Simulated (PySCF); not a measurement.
hydrogen atom (H), doublet. Base run: PySCF with SVWN5/def2-SVP.

PySCF was given this input:
```python
from pyscf import gto, scf, dft

mol = gto.Mole()
mol.atom = '''
    H     0.000000    0.000000    0.000000
'''
mol.basis = 'def2-svp'
mol.charge = 0
mol.spin = 1
mol.verbose = 4
mol.build()

mf = dft.UKS(mol)
mf.xc = 'lda,vwn'
mf.kernel()
```

Each row names what was changed in the base input (with any setting that the change needs).

```
change                             ΔE vs base (kcal/mol)  <S^2>  SCF cycles
---------------------------------  ---------------------  -----  ----------
base                                               0.000  0.750           4
charge = -1; multiplicity = 1                      10.58  0.000          11
reference = restricted open-shell                  0.000  0.750           6
```

Open shells are given as the SCF converged; they aren't shown to be the lowest states, and a large step between rows can be another state.

All states are at the same geometry, so the differences are vertical. Another spin state of an ion may lie lower. Anions depend strongly on diffuse functions, and one that lies above the neutral species isn't bound at this level. A row whose <S^2> is well above S(S+1) is a mixture of spin states.
